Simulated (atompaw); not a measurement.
## How hard is this Mn PAW (atompaw) potential?

- Element: Mn (Z = 25)
- Generator: atompaw 4.2.0.5
- Type: PAW
- Functional: PBE
- Relativity: scalar-relativistic
- Frozen core: [Ar]
- Valence charge: 7
- Reference configuration: 3d5 4s1.75 4p0.25
- Partial waves: 4s (bound): rc 3.00 bohr; 4s channel at 0.85 Ry: rc 3.00 bohr; 4p (bound): rc 3.00 bohr; 4p channel at 0.25 Ry: rc 3.00 bohr; 3d (bound): rc 1.55 bohr; 3d channel at 1.2 Ry: rc 1.55 bohr
- Local potential: ultrasoft scheme with l = 3 at 1 Ry, radius 2.05 bohr
- Core correction: smooth core density matched at 2.00 bohr
- Augmentation charge: sinc compensation charge, radius 2.85 bohr; PAW radius 3.00 bohr; waves and projectors: custom rrkj vanderbiltortho

The pseudo-atom Hamiltonian at the reference potential is diagonalised in spherical Bessel functions j_l(qr) that vanish at 20 bohr, with q² up to the cutoff. All-electron valence levels (Ry): 4s -0.3953, 4p -0.1163, 3d -0.5284.

Question: How do the lowest levels (Ry) of each channel move with the cutoff, and are there ghosts?

Answer:

```json
{"cutoff (Ry)": "8", "s #1": "-0.3953", "s #2": "-0.0115", "p #1": "-0.1163", "d #1": "0.0336", "f #1": "0.0974", "Σ f·Δε (mRy)": "2809.6"}
{"cutoff (Ry)": "12", "s #1": "-0.3953", "s #2": "-0.0115", "p #1": "-0.1163", "d #1": "-0.0581", "f #1": "0.0974", "Σ f·Δε (mRy)": "2351.3"}
{"cutoff (Ry)": "21", "s #1": "-0.3953", "s #2": "-0.0115", "p #1": "-0.1163", "d #1": "-0.4119", "f #1": "0.0974", "Σ f·Δε (mRy)": "582.5"}
{"cutoff (Ry)": "30", "s #1": "-0.3953", "s #2": "-0.0115", "p #1": "-0.1163", "d #1": "-0.5036", "f #1": "0.0974", "Σ f·Δε (mRy)": "124.1"}
{"cutoff (Ry)": "40", "s #1": "-0.3953", "s #2": "-0.0115", "p #1": "-0.1163", "d #1": "-0.5266", "f #1": "0.0974", "Σ f·Δε (mRy)": "8.6"}
{"cutoff (Ry)": "50", "s #1": "-0.3953", "s #2": "-0.0115", "p #1": "-0.1163", "d #1": "-0.5278", "f #1": "0.0974", "Σ f·Δε (mRy)": "3.1"}
{"cutoff (Ry)": "70", "s #1": "-0.3953", "s #2": "-0.0115", "p #1": "-0.1163", "d #1": "-0.5282", "f #1": "0.0974", "Σ f·Δε (mRy)": "0.6"}
{"cutoff (Ry)": "90", "s #1": "-0.3953", "s #2": "-0.0115", "p #1": "-0.1163", "d #1": "-0.5283", "f #1": "0.0974", "Σ f·Δε (mRy)": "0.3"}
{"cutoff (Ry)": "400", "s #1": "-0.3953", "s #2": "-0.0115", "p #1": "-0.1163", "d #1": "-0.5284", "f #1": "0.0974", "Σ f·Δε (mRy)": "0.0"}
```

Result: no extra level below or beside the all-electron valence levels (s, p, d, f tested); 10 mRy is reached at 40 Ry and 1 mRy at 70 Ry.

Run time: the atompaw run behind this took 12 s on one thread (processor not recorded).
